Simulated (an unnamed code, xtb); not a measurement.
Relative energy of two isomers of C4H4Cl2F2

Structure a: `C=C(C(F)F)C(Cl)Cl`, a singlet. Structure b: `C/C=C(/F)C(F)(Cl)Cl`, a singlet. Both are isolated molecules in the gas phase, relaxed with r2SCAN-D4/def2-SVP, each in the lowest conformer that the search found.

**Question.** Which of the two would you expect CCSD(T)/def2-SVP + ΔMP2/def2-TZVPP electronic energies to favour?

**Answer.** Structure a; the calculation gives E(b) − E(a) = +0.407 eV.

How the difference moves with the method:

| level | geometry | E(b) − E(a) (eV) | departure from the last row (eV) | job, with rough time for the two |
| --- | --- | --- | --- | --- |
| GFN2-xTB | GFN2-xTB | +0.048 | −0.359 | optimisation |
| HF/STO-3G | GFN2-xTB | −0.142 | −0.549 | single point, 0.36 s |
| r2SCAN-D4/def2-SVP//GFN2-xTB | GFN2-xTB | +0.174 | −0.233 | single point, 3.3 s |
| r2SCAN-D4/def2-SVP | r2SCAN-D4/def2-SVP | +0.185 | −0.223 | optimisation, 55 s |
| HF/def2-SVP | r2SCAN-D4/def2-SVP | +0.508 | +0.101 | part of the CCSD(T) run |
| MP2/def2-SVP | r2SCAN-D4/def2-SVP | +0.336 | −0.072 | part of the CCSD(T) run |
| CCSD(T)/def2-SVP | r2SCAN-D4/def2-SVP | +0.340 | −0.068 | single point |
| CCSD(T)/def2-SVP + ΔMP2/def2-TZVPP | r2SCAN-D4/def2-SVP | +0.407 |  | single point, 66 s |

As drawn, both hold the same kinds of bond in the same numbers. Structure a has 0 methyl groups, b 1.

HF/STO-3G puts the two in the other order. The largest departure from CCSD(T)/def2-SVP + ΔMP2/def2-TZVPP is that of HF/STO-3G, 0.549 eV. A small imaginary or near-zero mode remains, so no thermal terms are given. The last row adds to CCSD(T) the change of the MP2 difference between the two basis sets, here +0.068 eV.

The correlated steps freeze 16 core orbitals. Programs: unnamed code, xtb 6.7.1; the last row on 4 threads of Arm Neoverse V2 on a shared host.

Wall times with 12 atoms in the input: unnamed code (10 runs), 0.18 to 35 s each. They ran on 4 threads of Arm Neoverse V2. The machines were shared, so the times are rough. The unnamed code was a development build.
